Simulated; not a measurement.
`N[Si](O)([SiH3])Cl` + H₂ → `N[SiH]([SiH3])Cl` + H₂O at 500 K and 1 bar (hydrogenolysis of the Si–O bond).

Calculated with an electronic-structure code (gas phase, PBE0-D4/def2-TZVP geometries, no zero-point term in ΔE). CBS: MP2 limit from def2 TZ/QZ plus the TZ coupled-cluster correction, frozen cores. This one scheme is used for every species. Each species was taken in one conformer, which may not be the lowest.

| species | CCSD(T)/CBS energy (Eh) | H − E (kJ/mol) | S (J/(mol·K)) |
| --- | --- | --- | --- |
| `N[Si](O)([SiH3])Cl` | -1171.56069 | 234.8 | 477.9 |
| H₂ | -1.17544 | 41.0 | 145.5 |
| `N[SiH]([SiH3])Cl` | -1096.32520 | 211.5 | 425.2 |
| H₂O | -76.37941 | 73.2 | 206.3 |

H − E and S are ideal-gas, rigid-rotor, harmonic terms from PBE0-D4/def2-TZVP, for one conformer and one mirror image of each species. For small species the MP2-based limit differs from directly extrapolated CCSD(T) by up to some mEh (0.8 for H₂); such offsets cancel only in part. 1 Eh = 2625.50 kJ/mol, R = 8.31446 J/(mol·K).

By hand: ΔE, ΔH, ΔS and ΔG.

ΔE = (-1096.32520) + (-76.37941) − (-1171.56069) − (-1.17544) = 0.03152 Eh = 82.8 kJ/mol. Δ(H − E) = 211.5 + 73.2 − 234.8 − 41.0 = 8.9, so ΔH = 91.7 kJ/mol. ΔS = 425.2 + 206.3 − 477.9 − 145.5 = 8.1 J/(mol·K). ΔG = 91.7 − 500 × (8.1)/1000 = 87.7 kJ/mol.

By hand: the equilibrium constant, and the temperature at which ΔG would vanish if ΔH and ΔS stayed fixed.

log₁₀ K = −ΔG/(RT ln 10) = -9.2. ΔG = 0 at ΔH/ΔS = 11321 K, far beyond where these terms or the molecules hold.

The number of gas molecules stays the same, so ΔS is small and ΔH decides. A doubt of 5 kJ/mol in ΔE shifts log₁₀ K by 0.5 here. Other conformers and mirror images would add mixing entropy, several J/(mol·K) or more a flexible species. Modes under 60 cm⁻¹, often nearly free rotors, make the harmonic entropy too high. These are equilibria of isolated gas molecules and say nothing of rates. Largest T1 diagnostic: 0.012 (customary marks: 0.02 for closed shells, 0.045 for open ones).

Wall-clock times of runs on species here (2 to 11 atoms): PBE0-D4/def2-TZVP relaxation (4 runs), 0.15 to 64 s each; PBE0-D4/def2-TZVP vibrational analysis (4 runs), 0.15 s to 3.4 min each. They ran on 2 to 4 threads of Arm Neoverse V1 (where recorded). Some hosts were shared with other jobs. The program was a development build.
